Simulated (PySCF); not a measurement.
# Computed data sheet: `C(=C(\C)C[SiH3])/C`

Compound: C₅H₁₂Si.
Structure used (PBE0-D3(BJ)/def2-SVP), in Å, numbered top down from 1:
```xyz
18
C5H12Si angstrom
C     -0.9008   -2.0602   -0.4674
C     -1.1136   -0.6086   -0.7424
C     -0.6007    0.4341   -0.0663
C     -0.9020    1.8463   -0.4753
C      0.3345    0.2902    1.1047
Si     2.1396    0.1825    0.5422
H     -1.8512   -2.5600   -0.2119
H     -0.5084   -2.5773   -1.3589
H     -0.1952   -2.2431    0.3547
H     -1.7687   -0.3769   -1.5910
H     -1.3971    2.3961    0.3435
H      0.0240    2.3996   -0.7086
H     -1.5536    1.8849   -1.3596
H      0.1171   -0.6071    1.7055
H      0.2398    1.1537    1.7841
H      3.0637    0.1645    1.7201
H      2.4895    1.3575   -0.3143
H      2.3544   -1.0651   -0.2518
```

Structural features include: C=C double bond, Si–H bond and C–Si bond.

**PBE0-D3(BJ)/def2-SVP geometry optimisation, gas phase (PySCF)**

| Property | Result |
| --- | --- |
| Point group | C1 |
| Rotational constants A, B, C | 3.216, 1.998, 1.403 GHz |

From CAM-B3LYP/def2-SVPD ground state, ΔSCF and vertical TDDFT (core frozen in the response) (PySCF):

| Item | Value |
| --- | --- |
| Dipole moment | 0.62 D |
| HOMO energy | -7.80 eV |
| LUMO energy | 1.14 eV |
| HOMO–LUMO gap | 8.94 eV |
| Lowest singlet excitation | 6.20 eV (200 nm, f = 0.006) |
| Strongest line among the 10 lowest singlet transitions | S2 at 6.64 eV (187 nm, f = 0.425) |
| Lowest triplet excitation (Tamm–Dancoff) | 4.12 eV |
| Static isotropic polarisability | 91.1 au |
| Vertical ionisation energy | 8.46 eV |
| Electronic spatial extent ⟨r²⟩ about the centre of nuclear charge | 951 bohr² |

From KT3/pcSseg-1 ground state and GIAO shieldings, non-relativistic (PySCF):

| Item | Value |
| --- | --- |
| 13C chemical shifts (computed TMS as zero) by class | 128.3 (C3), 117.2 (C2), 27.3 (C4), 17.3 (C1), 14.7 (C5) ppm |
| 1H chemical shifts (computed TMS as zero) by class | 5.17 (H10), 3.69 (H16/H17/H18), 1.76 (H11/H12/H13), 1.74 (H14/H15), 1.71 (H7/H8/H9) ppm |
| Isotropic shieldings of nuclei other than C and H, by class | 436 (Si6) ppm |

Monoisotopic mass (most abundant isotopes): 100.0708 u.

No computed singlet falls in the visible range (750 to 380 nm, 1.65 to 3.26 eV); S1 lies 2.94 eV above its blue end. The ΔSCF ionisation energy exceeds −ε(HOMO) by 0.66 eV with CAM-B3LYP. In atomic units the dipole is 0.24 e·bohr (1 au = 2.5417 D). S1 lies 2.74 eV below the HOMO–LUMO gap; its leading configuration is HOMO→LUMO, weight 0.84. The rotational constants make it an asymmetric top with κ = (2B − A − C)/(A − C) = -0.34, nearer the prolate limit (−1). With B = h/(8π²I), that is 505.379 GHz u Å² over I, the principal moments of inertia are 157.2, 252.9 and 360.1 u Å² (most abundant isotopes); the inertial defect Ic − Ia − Ib is -50.0 u Å² (zero for a rigid planar frame, negative otherwise).

 NMR classes are plain means over equivalent atoms (diastereotopic ones count apart unless rotation or inversion swaps them), as if these changed places fast; in this geometry the members of some classes differ.

One conformer stands for the species.

Wall-clock times with 18 atoms in the input: KT3/pcSseg-1 NMR shielding, 32 s; PBE0-D3(BJ)/def2-SVP geometry optimisation, 99 s; TDDFT CAM-B3LYP/def2-SVPD, 1.7 min. They ran on one thread of Arm Neoverse V1. This isn't a like-for-like benchmark. The hosts were shared with other jobs.
